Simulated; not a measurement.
All-electron atom: Al2+ in [Ne] 3s0.5 4f0.5 (fractional occupations, a model configuration).

All-electron calculation, non-relativistic Kohn-Sham, TPSS, spin-polarised, spherical densities, point nucleus; open shells are filled with parallel spins first; meta-GGA in the generalised Kohn-Sham scheme. Program: a radial shooting solver on a logarithmic mesh with Libxc functionals.

Energy parts (eV):
| part | energy |
|---|---|
| total | -6560.753 |
| kinetic | 6551.179 |
| electron-nucleus | -15403.398 |
| Hartree | 2781.493 |
| exchange-correlation | -490.027 |

Orbitals (lengths in bohr, moments of r in powers of bohr; <r^-3> diverges for s and p1/2; r(90%) holds 90 % of the orbital's charge):
orbital	occ.	eigenvalue (eV)	<r>	<r^-3>	r(90%)
1s up	1	-1540.044	0.1204	-	0.215
1s down	1	-1539.974	0.1204	-	0.215
2s up	1	-134.1714	0.6243	-	0.986
2s down	1	-134.0228	0.6239	-	0.985
2p up	3	-95.2447	0.5997	35.67	1.01
2p down	3	-95.1004	0.5989	35.73	1.01
3s up	0.5	-26.2621	2.146	-	3.18
4f up	0.5	-5.5605	6.647	0.007158	9.42

The highest occupied level is 4f up at -5.561 eV. Summed over all electrons, <r^2> = 30.64 bohr^2, which gives a Langevin (diamagnetic) susceptibility term of -24.3 x 10^-6 cm^3/mol.

Cost: the run behind this needed 0.35 s of wall time on one thread (processor not recorded).
